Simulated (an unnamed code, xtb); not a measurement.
## CHBFN: which of two isomers lies lower

Structure I: `[C-]#[N+]BF`, a singlet. Structure II: `N#CBF`, a singlet. Both are isolated molecules in the gas phase, relaxed with BLYP-D3(BJ)/def2-SVP.

Energies in hartree; the thermal terms are from BLYP-D3(BJ)/def2-SVP harmonic frequencies (ideal gas, rigid rotor, one conformer each, 298.15 K, 1 atm) and include the zero-point energy:

|  | I | II |
| --- | --- | --- |
| E, CCSD(T)/def2-TZVPP | −217.870722 | −217.872527 |
| zero-point energy | 0.022716 | 0.022773 |
| H(298 K) − E | 0.027918 | 0.027930 |
| G(298 K) − E | −0.003519 | −0.003482 |

**Question.** Work out ΔE, ΔE₀, ΔH and ΔG for I → II in kcal/mol (1 Eh = 627.51 kcal/mol) and the equilibrium ratio [II]/[I].

**Answer.** 1. ΔE = −217.872527 − (−217.870722) = −0.001805 Eh = −1.13 kcal/mol.
2. ΔE₀ = ΔE + ΔZPE = −0.001805 + (+0.000057) Eh = −1.10 kcal/mol.
3. ΔH = ΔE + (+0.000012) Eh = −1.13 kcal/mol.
4. ΔG = ΔE + (+0.000037) Eh = −1.11 kcal/mol, so ΔS = (ΔH − ΔG)/T = −0.2 J/(mol K).
5. kT = 0.9442 mEh, so K = [II]/[I] = exp(−ΔG/kT) = exp(+1.87) ≈ 6.5.

Structure II is favoured at this temperature. An error of 1 kcal/mol in ΔG would change K by a factor of 5.4. HF/def2-TZVPP gave ΔE the other sign. Mirror images and further conformers aren't counted.

As drawn, II has 1 C–B in place of 1 B–N.

Other levels gave ΔE = −2.8 (GFN2-xTB); −0.3 (HF/STO-3G, GFN2-xTB geometries); +0.4 (r2SCAN-D4/def2-SVP, GFN2-xTB geometries); 0.0 (BLYP-D3(BJ)/def2-SVP); +7.3 (HF/def2-TZVPP); −4.5 (MP2/def2-TZVPP) kcal/mol. The correlated steps freeze 4 core orbitals. Programs: unnamed code, xtb 6.7.1.

Wall-clock times with 5 atoms in the input: unnamed code (10 runs), 0.1 to 23 s each. They ran on one thread of Arm Neoverse V1. The times give a sense of scale. The hosts were shared with other jobs. The unnamed code was a development build.
